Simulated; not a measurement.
Basis-set extrapolation for `C#C[SiH2]C[SiH3]` (PBE0-D4/def2-TZVP geometry, frozen core). Multiplicity 1, RHF reference.

|  | def2-TZVPP | def2-QZVPP |
| --- | --- | --- |
| HF | -696.150101 | -696.173236 |
| MP2 correlation | -0.727537 | -0.775948 |
| CCSD(T) correlation | -0.819266 | not run |

Energies in hartree. Use E(X) = E(∞) + A·exp(−7.88·√X) for Hartree–Fock and E(X) = E(∞) + B·X^(−2.97) for correlation, with X = 3 and 4, and add CCSD(T) minus MP2 of the smaller set to the MP2 limit.

Problem. What is the CCSD(T) energy at the basis-set limit?

Solution. HF limit: -696.173236 + (-0.023135) × 0.13774 = -696.17642. MP2 limit: -0.775948 + (-0.048411) × 0.74074 = -0.81181. Higher-order term: -0.819266 − (-0.727537) = -0.09173. Total: -697.07996 hartree, 290.4 kJ/mol below CCSD(T)/def2-TZVPP.

Wall times of runs on this molecule (13 atoms): PBE0-D4/def2-TZVPP single point, 3.7 s; CCSD(T)/def2-TZVPP single point, 3.5 min. They ran on 4 threads of Arm Neoverse V1. The hosts were shared with other jobs. The program was a development build.
